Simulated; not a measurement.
Question: The oganesson ion Og30+ is in [Hg] 5f(5/2: 6, 7/2: 2). Method: Dirac Kohn-Sham, relativistic LDA (MacDonald-Vosko exchange, VWN5 correlation), spin-unpolarised, spherical densities, finite nucleus; Fermi nuclear charge, rms radius of each element as measured or else 0.836 A^(1/3) + 0.57 fm; computed with a radial shooting solver on a logarithmic mesh with Libxc functionals. Sub-shells are occupied by j as written (lower j first in brackets). One electron is removed from 6s1/2, 5f7/2, 5d5/2, 5f5/2 in turn, with full relaxation. Which removal costs least, and what does each cost?

Answer: 5f7/2 887.57 eV; 5f5/2 900.23 eV; 6s1/2 906.07 eV; 5d5/2 1122.7 eV. The 5f7/2 electron leaves first.

Run times: 5 timed runs behind this took 0.18 to 0.19 s of wall time each (median 0.19 s), on one thread (processor not recorded).
